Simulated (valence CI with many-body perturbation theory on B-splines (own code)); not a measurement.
## Level structure of At⁷⁸⁺

Level of theory: relativistic CI+MBPT: five valence electrons over a frozen Dirac-Fock core [He], a basis of 11 s, 11 p, 10 d, 8 f, 5 g, 2 h functions for each j, with the one-electron correlation potential Σ1 (screened to all orders), the two-electron term Σ2, the three-electron term Σ3, Breit, model QED; selected single and double excitations, second order for the rest, scaled by the run's own slope (own B-spline code, finite nucleus).

No measured spectrum was set against this ion. As an estimate, large intervals hold to a few tenths of a per cent, small ones and those within an open d or f shell to about a per cent. Among the levels kept, up to 7900 cm⁻¹ of a level comes from second order outside the variational space, and about a tenth of that is noise between levels of different J, which matters for small intervals.

Levels 91 to 135 of 205, with energies above the lowest level, (2s^2 2p1/2^2 2p3/2) J=3/2. "Leading %" is the weight of the configuration and term that name the level; weights of strongly mixed levels are sums over their largest components and can fall short, so below about 35 % the name and the second component can differ from the true leading terms, or belong to a minority configuration. In the jj column 3d3/2^4 stands for four electrons in 3d with j = 3/2. Lifetimes count E1, E2, E3, M1 and M2 decay at the calculated energies, and are blank where another channel may lead or the interval is too uncertain; long ones can be off by a factor of two.

| No. | Configuration | Term | J | E (eV) | Leading % | g | Second component | Lifetime | Leading jj |
| --- | --- | --- | --- | --- | --- | --- | --- | --- | --- |
| 91 | 2s2.2p2.3p | 4P° | 3/2 | 17214 | 28 | 1.412 | 19 % 2s2.2p2.3p 4S° | 103 fs | 2s^2 2p3/2^2 3p1/2 (98 %) |
| 92 | 2s2.2p2.3p | 2D° | 5/2 | 17215 | 38 | 1.156 | 26 % 2s2.2p2.3p 2F° | 109 fs | 2s^2 2p3/2^2 3p1/2 (98 %) |
| 93 | 2s2.2p2.3p | 2P° | 1/2 | 17292 | 74 | 0.640 | 18 % 2s2.2p2.3p 4D° | 112 fs | 2s^2 2p3/2^2 3p1/2 (98 %) |
| 94 | 2s.2p3.3s | 6S° | 5/2 | 17362 | 50 | 1.630 | 41 % 2s.2p3.3s 4D° | 6.77 fs | 2s 2p1/2 2p3/2^2 3s (99 %) |
| 95 | 2s.2p3.3s | 4S° | 3/2 | 17399 | 49 | 1.461 | 30 % 2s.2p3.3s 4D° | 1.75 fs | 2s 2p1/2 2p3/2^2 3s (99 %) |
| 96 | 2s.2p3.3s | 4D° | 7/2 | 17407 | 100 | 1.378 |  | 5.27 fs | 2s 2p1/2 2p3/2^2 3s (100 %) |
| 97 | 2s.2p3.3s | 2D° | 5/2 | 17442 | 76 | 1.190 | 22 % 2s.2p3.3s 4D° | 1.87 fs | 2s 2p1/2 2p3/2^2 3s (100 %) |
| 98 | 2s.2p3.3p | 6P | 3/2 | 17497 | 41 | 1.720 | 20 % 2s.2p3.3p 4D | 2.77 fs | 2s 2p1/2 2p3/2^2 3p1/2 (100 %) |
| 99 | 2s.2p3.3s | 4P° | 1/2 | 17501 | 84 | 2.329 | 15 % 2s.2p3.3s 2P° | 2.99 fs | 2s 2p1/2 2p3/2^2 3s (100 %) |
| 100 | 2s.2p3.3p | 4F | 5/2 | 17510 | 29 | 1.323 | 22 % 2s.2p3.3p 4P | 1.49 fs | 2s 2p1/2 2p3/2^2 3p1/2 (100 %) |
| 101 | 2s.2p3.3s | 2S° | 1/2 | 17531 | 55 | 1.068 | 44 % 2s.2p3.3s 4D° | 1.48 fs | 2s 2p1/2 2p3/2^2 3s (100 %) |
| 102 | 2s.2p3.3s | 4P° | 3/2 | 17533 | 28 | 1.400 | 22 % 2s.2p3.3s 4S° | 2.42 fs | 2s 2p1/2 2p3/2^2 3s (100 %) |
| 103 | 2s.2p3.3s | 2D° | 3/2 | 17536 | 44 | 1.224 | 24 % 2s.2p3.3s 4P° | 1.98 fs | 2s 2p1/2 2p3/2^2 3s (100 %) |
| 104 | 2s.2p3.3s | 2D° | 3/2 | 17540 | 43 | 1.228 | 28 % 2s.2p3.3s 4S° | 3.34 fs | 2s 2p1/2 2p3/2^2 3s (100 %) |
| 105 | 2s.2p3.3p | 2F | 7/2 | 17544 | 44 | 1.189 | 33 % 2s.2p3.3p 4F | 1.10 fs | 2s 2p1/2 2p3/2^2 3p1/2 (100 %) |
| 106 | 2s.2p3.3s | 2D° | 5/2 | 17545 | 85 | 1.201 | 11 % 2s.2p3.3s 4D° | 4.28 fs | 2s 2p1/2 2p3/2^2 3s (100 %) |
| 107 | 2s.2p3.3s | 2P° | 1/2 | 17573 | 95 | 0.673 | 4 % 2s.2p3.3s 4P° | 3.31 fs | 2s 2p1/2 2p3/2^2 3s (100 %) |
| 108 | 2s.2p3.3p | 4P | 5/2 | 17595 | 51 | 1.404 | 26 % 2s.2p3.3p 2D | 1.74 fs | 2s 2p1/2 2p3/2^2 3p1/2 (100 %) |
| 109 | 2s.2p3.3p | 4D | 1/2 | 17633 | 71 | 0.256 | 22 % 2s.2p3.3p 2P | 2.48 fs | 2s 2p1/2 2p3/2^2 3p1/2 (100 %) |
| 110 | 2s.2p3.3p | 4P | 1/2 | 17653 | 52 | 1.519 | 26 % 2s.2p3.3p 2P | 1.01 fs | 2s 2p1/2 2p3/2^2 3p1/2 (100 %) |
| 111 | 2s.2p3.3p | 2P | 3/2 | 17656 | 29 | 1.025 | 27 % 2s.2p3.3p 4F | 1.15 fs | 2s 2p1/2 2p3/2^2 3p1/2 (100 %) |
| 112 | 2s.2p3.3p | 2F | 5/2 | 17661 | 62 | 0.957 | 17 % 2s.2p3.3p 2D | 1.67 fs | 2s 2p1/2 2p3/2^2 3p1/2 (100 %) |
| 113 | 2s.2p3.3p | 4D | 3/2 | 17666 | 36 | 1.060 | 36 % 2s.2p3.3p 2D | 1.07 fs | 2s 2p1/2 2p3/2^2 3p1/2 (100 %) |
| 114 | 2s.2p3.3p | 2P | 3/2 | 17722 | 40 | 1.160 | 24 % 2s.2p3.3p 2D | 1.46 fs | 2s 2p1/2 2p3/2^2 3p1/2 (100 %) |
| 115 | 2s.2p3.3p | 4P | 1/2 | 17724 | 42 | 1.858 | 33 % 2s.2p3.3p 2S | 1.94 fs | 2s 2p1/2 2p3/2^2 3p1/2 (100 %) |
| 116 | 2p4.3s | 4P | 5/2 | 17953 | 67 | 1.426 | 32 % 2p4.3s 2D | 6.23 fs | 2p1/2^2 2p3/2^2 3s (98 %) |
| 117 | 2p4.3s | 2P | 3/2 | 17967 | 55 | 1.153 | 32 % 2p4.3s 2D | 1.79 fs | 2p1/2^2 2p3/2^2 3s (98 %) |
| 118 | 2s2.2p2.3p | 4D° | 7/2 | 17983 | 65 | 1.295 | 34 % 2s2.2p2.3p 2F° | 55.5 fs | 2s^2 2p3/2^2 3p3/2 (99 %) |
| 119 | 2s2.2p2.3p | 2D° | 5/2 | 17983 | 52 | 1.293 | 38 % 2s2.2p2.3p 4P° | 51.6 fs | 2s^2 2p3/2^2 3p3/2 (99 %) |
| 120 | 2s2.2p2.3p | 2P° | 1/2 | 17984 | 53 | 1.244 | 36 % 2s2.2p2.3p 2S° | 47.7 fs | 2s^2 2p3/2^2 3p3/2 (99 %) |
| 121 | 2p4.3s | 2S | 1/2 | 18038 | 64 | 1.972 | 23 % 2p4.3s 4P | 3.08 fs | 2p1/2^2 2p3/2^2 3s (98 %) |
| 122 | 2s2.2p2.3p | 2P° | 3/2 | 18045 | 61 | 1.291 | 14 % 2s2.2p2.3p 2D° | 43.1 fs | 2s^2 2p3/2^2 3p3/2 (99 %) |
| 123 | 2s2.2p2.3p | 2P° | 3/2 | 18078 | 61 | 1.307 | 14 % 2s2.2p2.3p 2D° | 51.9 fs | 2s^2 2p3/2^2 3p3/2 (99 %) |
| 124 | 2p4.3p | 4P° | 3/2 | 18082 | 30 | 1.423 | 18 % 2p4.3p 4S° | 640 as | 2p1/2^2 2p3/2^2 3p1/2 (99 %) |
| 125 | 2p4.3p | 2D° | 5/2 | 18083 | 36 | 1.161 | 26 % 2p4.3p 4D° | 645 as | 2p1/2^2 2p3/2^2 3p1/2 (99 %) |
| 126 | 2s2.2p2.3d | 2D | 3/2 | 18124 | 29 | 1.161 | 26 % 2s2.2p2.3d 4P | 368 as | 2s^2 2p3/2^2 3d3/2 (99 %) |
| 127 | 2s2.2p2.3d | 2F | 7/2 | 18125 | 38 | 1.069 | 30 % 2s2.2p2.3d 2G | 382 as | 2s^2 2p3/2^2 3d3/2 (99 %) |
| 128 | 2s2.2p2.3d | 4D | 5/2 | 18126 | 28 | 1.117 | 25 % 2s2.2p2.3d 2F | 354 as | 2s^2 2p3/2^2 3d3/2 (98 %) |
| 129 | 2s2.2p2.3d | 4P | 1/2 | 18131 | 50 | 1.696 | 23 % 2s2.2p2.3d 2P | 295 as | 2s^2 2p3/2^2 3d3/2 (98 %) |
| 130 | 2p4.3p | 2P° | 1/2 | 18162 | 73 | 0.636 | 19 % 2p4.3p 4D° | 643 as | 2p1/2^2 2p3/2^2 3p1/2 (99 %) |
| 131 | 2s2.2p2.3d | 2D | 3/2 | 18205 | 70 | 0.800 | 13 % 2s2.2p2.3d 4F | 375 as | 2s^2 2p3/2^2 3d3/2 (98 %) |
| 132 | 2s.2p3.3p | 6P | 7/2 | 18284 | 43 | 1.403 | 25 % 2s.2p3.3p 4F | 14.8 fs | 2s 2p1/2 2p3/2^2 3p3/2 (84 %) |
| 133 | 2s.2p3.3p | 4P | 5/2 | 18292 | 34 | 1.476 | 26 % 2s.2p3.3p 4D | 2.56 fs | 2s 2p1/2 2p3/2^2 3p3/2 (99 %) |
| 134 | 2s2.2p2.3d | 4F | 9/2 | 18293 | 59 | 1.230 | 31 % 2s2.2p2.3d 2G | 414 fs | 2s^2 2p3/2^2 3d5/2 (91 %) |
| 135 | 2s2.2p2.3d | 2F | 7/2 | 18297 | 40 | 1.266 | 31 % 2s2.2p2.3d 4D | 186 fs | 2s^2 2p3/2^2 3d5/2 (80 %) |

Where two levels of one J and parity lie close, their mixing, g and order are uncertain.

Timing: the run behind this took 1.9 min (wall time) on one thread of Arm Neoverse V2. The host was shared with other jobs.
